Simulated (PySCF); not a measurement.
The aim was a calculation of HgI, doublet, geometry from GFN2-xTB (such geometries of metal compounds can be far from the true shape) (the spin is typed, not shown lowest) (core potentials on Hg, I) with SVWN5/def2-SVP in PySCF.

PySCF was given this input:
```python
from pyscf import gto, scf, dft

mol = gto.Mole()
mol.atom = '''
    Hg   -0.000000   -0.000000   -1.184662
    I     0.000000    0.000000    1.788169
'''
mol.basis = 'def2-svp'
mol.ecp = {'Hg': 'def2-svp', 'I': 'def2-svp'}
mol.charge = 0
mol.spin = 1
mol.verbose = 4
mol.build()

mf = dft.UKS(mol)
mf.xc = 'lda,vwn'
mf.max_cycle = 4
mf.kernel()
```

It wrote (shortened):

```
number of NR pGTOs = 118
number of NR cGTOs = 58
basis = def2-svp
ecp = {'Hg': 'def2-svp', 'I': 'def2-svp'}

******** <class 'pyscf.dft.uks.UKS'> ********
method = UKS
initial guess = minao
damping factor = 0
level_shift factor = 0
DIIS = <class 'pyscf.scf.diis.CDIIS'>
diis_start_cycle = 1
diis_space = 8
diis_damp = 0
SCF conv_tol = 1e-09
SCF conv_tol_grad = None
SCF max_cycles = 4
direct_scf = True
direct_scf_tol = 1e-13
number electrons alpha = 23  beta = 22
XC library pyscf.dft.libxc version 7.1.2
    S. Lehtola, C. Steigemann, M. J. T. Oliveira, and M. A. L. Marques,  SoftwareX 7, 1–5 (2018)
XC functionals = lda,vwn
    P. A. M. Dirac,  Math. Proc. Cambridge Philos. Soc. 26, 376 (1930)
    F. Bloch,  Z. Phys. 57, 545 (1929)
    S. H. Vosko, L. Wilk, and M. Nusair,  Can. J. Phys. 58, 1200 (1980)
radial grids:
    Treutler-Ahlrichs [JCP 102, 346 (1995); DOI:10.1063/1.469408] (M4) radial grids

becke partition: Becke, JCP 88, 2547 (1988); DOI:10.1063/1.454033
pruning grids: <function nwchem_prune>
grids dens level: 3
symmetrized grids: False
atomic radii adjust function: <function treutler_atomic_radii_adjust>
small_rho_cutoff = 0
Set gradient conv threshold to 3.16228e-05
tot grids = 45704
init E= -407.796181579852

cycle= 1 E= -448.267473710492  delta_E= -40.5  |g|= 2.55  |ddm|= 13.1
cycle= 2 E= -444.001033157402  delta_E= 4.27  |g|= 2.91  |ddm|= 7.04
cycle= 3 E= -449.717110191951  delta_E= -5.72  |g|= 1.06  |ddm|= 4.92
cycle= 4 E= -450.446027474151  delta_E= -0.729  |g|= 0.507  |ddm|= 2.94
SCF not converged.
SCF energy = -450.446027474151 after 4 cycles  <S^2> = 0.75071326  2S+1 = 2.0007131
```

Task: Find the mistake and give the fix.

Result: max_cycle is too small for the SCF. The run doesn't converge: `SCF not converged.`. Mend: leave the default of 50.
```diff
 mf.xc = 'lda,vwn'
-mf.max_cycle = 4
 mf.kernel()
```
The mended run converges to -450.57584 Eh.
